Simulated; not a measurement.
In(OEt2)F3 (C4H10F3InO). Total charge 0; singlet. Geometry PBE-D4/def2-SVP; atoms count from 1.

```xyz
19

In   -1.0727   -1.1126    1.8778
O     0.0803   -0.1633    0.1675
C    -0.8020    0.5552   -0.7460
C    -1.6065   -0.4577   -1.5356
C     1.2478    0.5759    0.6362
C     2.3717    0.5407   -0.3818
H    -0.1683    1.1779   -1.4106
H    -1.4488    1.2217   -0.1344
H    -0.9516   -1.0535   -2.2013
H    -2.1407   -1.1642   -0.8656
H    -2.3600    0.0658   -2.1566
H     0.9341    1.6131    0.8873
H     1.5350    0.0628    1.5763
H     2.1004    1.0452   -1.3310
H     3.2579    1.0640    0.0303
H     2.6619   -0.5041   -0.6083
F    -2.0934    0.5499    2.2294
F     0.5454   -1.4546    2.9691
F    -2.0903   -2.5623    0.9971
```

In the def2 sets In takes a core potential; there is no spin–orbit coupling.

Question: Estimate the Mulliken populations from the PBE0/def2-TZVP orbitals of the program.

Answer: 
```tsv
atom	charge (e)
In1	1.31
O2	-0.30
C3	-0.11
C4	-0.38
C5	-0.12
C6	-0.36
H7	0.12
H8	0.17
H9	0.13
H10	0.18
H11	0.13
H12	0.14
H13	0.18
H14	0.12
H15	0.14
H16	0.14
F17	-0.51
F18	-0.50
F19	-0.49
```
Mulliken values depend strongly on the basis.

Question: And the Mayer bond orders between heavy atoms (over 0.3)?

Answer: In1–O2 0.33 (2.27 Å); In1–F17 0.77 (1.98 Å); In1–F18 0.78 (1.98 Å); In1–F19 0.80 (1.98 Å); O2–C3 0.86 (1.46 Å); O2–C5 0.86 (1.46 Å); C3–C4 1.03 (1.52 Å); C5–C6 1.03 (1.52 Å).
